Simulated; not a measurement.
Starting geometry of a relaxation: Ga(Me)3 (intended: SMILES [CH3][Ga]([CH3])[CH3]), all coordinates scaled by 0.88.

```xyz
13

Ga    -0.0119     0.0041     0.0085
C     -1.2625    -1.2822    -0.1556
H     -1.0072    -1.9263    -0.8239
H     -2.1117    -0.9139    -0.4205
H     -1.3867    -1.7601     0.6705
C     -0.1418     1.5267    -0.9454
H      0.5470     1.5737    -1.6160
H     -0.0390     2.2991    -0.3799
H     -0.9916     1.5948    -1.3920
C      1.3949    -0.2413     1.1062
H      1.7495     0.5980     1.4163
H      2.1081    -0.7058     0.6561
H      1.1529    -0.7669     1.8756
```
Charge 0, spin multiplicity 1.

The numbers are results of B3LYP (VWN5)/def2-TZVP, restricted, not measurements.

After 26 energy evaluations the energy has fallen by 100.5 kcal/mol and the intended bonds are there. The end point (C1): not proven a minimum (small imaginary modes left: 13i cm⁻¹).

Final geometry:
```xyz
13

Ga    -0.0113     0.0063     0.0104
C     -1.4019    -1.4121    -0.1507
H     -1.2391    -1.9747    -1.0756
H     -2.4028    -0.9793    -0.2133
H     -1.3745    -2.1199     0.6788
C     -0.1592     1.6811    -1.0597
H      0.7818     1.8983    -1.5714
H     -0.3590     2.5256    -0.3930
H     -0.9587     1.6378    -1.8001
C      1.5494    -0.2620     1.2207
H      2.1119     0.6575     1.3871
H      2.2301    -0.9971     0.7796
H      1.2334    -0.6617     2.1870
```

Bonds are judged by distance (1.2 times the sum of covalent radii, 1.32 for bridging hydrogen, 1.5 where pieces are held stiffly; atoms across a flat four-ring of two O, N, S or halogen bridges, and doubly bridged s-block atoms, are not joined).
